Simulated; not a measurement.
These are the eigenvalues of the occupied orbitals of an atom or ion with whole-number occupations (hartree). All-electron calculation, non-relativistic Kohn-Sham, PBE, spin-polarised, spherical densities, point nucleus. Program: a radial shooting solver on a logarithmic mesh with Libxc functionals.

1s up: -4128.605
1s down: -4128.600
2s up: -730.2330
2s down: -730.2286
2p up: -708.0312
2p down: -708.0259
3s up: -193.0272
3s down: -192.9965
3p up: -182.0453
3p down: -182.0161
3d up: -161.5248
3d down: -161.5025
4s up: -55.68820
4s down: -55.67263
4p up: -50.52133
4p down: -50.50457
4d up: -40.86368
4d down: -40.84444
4f up: -27.41935
4f down: -27.39231
5s up: -17.97237
5s down: -17.86849
5p up: -15.87062
5p down: -15.76286
5d up: -12.12603
5d down: -12.00935
6s up: -7.64250
5f up: -7.56303
6s down: -7.48266
6p up: -6.85777

Which element is it, and in what charge state? The configuration may be excited. Open shells, if any, are filled with parallel spins first.

Answer. Z = 97, berkelium, charge +12: Bk12+ in [Hg] 5f3 6p2. The list shows which subshells hold electrons but not how many an open one holds; the 1s level, -4128.6 hartree, gives Z - s = 90.9 by -(Z - s)^2/2, which with screening narrows Z to a few neighbours, and the depths of the outer levels then fix element, charge and occupations together.

The calculation behind this needed 0.27 s of wall time on one thread (processor not recorded).
